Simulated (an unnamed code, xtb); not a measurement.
One start, two levels: [Al(Me)(OiPr)]+, ligands placed rigidly round Al1: linear.

```xyz
16

Al     0.3102     0.9041     1.4952
C      0.9174     2.1911     2.8499
H      1.9765     2.0061     3.0658
H      0.3273     2.0674     3.7660
H      0.7906     3.2096     2.4634
O     -0.1857    -0.1471     0.3887
C     -0.5538    -1.0503    -0.6884
C      0.7231    -1.5855    -1.3055
C     -1.4123    -0.2836    -1.6745
H     -1.1264    -1.8572    -0.2230
H      1.2835    -0.7771    -1.7725
H      0.4832    -2.3284    -2.0621
H      1.3439    -2.0553    -0.5446
H     -2.2655     0.1636    -1.1676
H     -0.8303     0.5032    -2.1507
H     -1.7818    -0.9605    -2.4402
```
Charge +1, spin multiplicity 1.

With GFN2-xTB in xtb the first stationary point (very flat minimum (lowest mode 9i cm⁻¹; its symmetry is not resolved)) lies 0.06 kcal/mol below the start; the intended bonds are there, in a shape that is linear; point group C1.

Question: What does B3LYP (VWN5)-D3(BJ)/def2-TZVP, restricted as run in the unnamed code give from the same start?

Answer: The same connectivity: the first stationary point (very flat minimum (lowest mode 6 cm⁻¹; its symmetry is not resolved)) lies 0.66 kcal/mol below the start; the intended bonds are there, in a shape that is linear; point group C1.
Bonds (Å): Al1–C2 1.915, Al1–O6 1.600, C2–H3 1.092, C2–H4 1.091, C2–H5 1.091, O6–C7 1.459, C7–C8 1.514, C7–C9 1.514, C7–H10 1.091, C8–H11 1.092, C8–H12 1.091, C8–H13 1.090, C9–H14 1.090, C9–H15 1.092 (the first ones only); angles (°): C2–Al1–O6 178.9, Al1–C2–H3 109.4, Al1–C2–H4 109.4, Al1–C2–H5 109.4, H3–C2–H4 109.6, H3–C2–H5 109.6, H4–C2–H5 109.6, Al1–O6–C7 174.5, O6–C7–C8 108.4, O6–C7–C9 108.5, O6–C7–H10 104.6, C8–C7–C9 114.2, C8–C7–H10 110.4, C9–C7–H10 110.3 (the first ones only).  Bonds are judged by distance (1.2 times the sum of covalent radii, 1.32 for bridging hydrogen, 1.5 where pieces are held stiffly; atoms across a flat four-ring of two O, N, S or halogen bridges, and doubly bridged s-block atoms, are not joined).
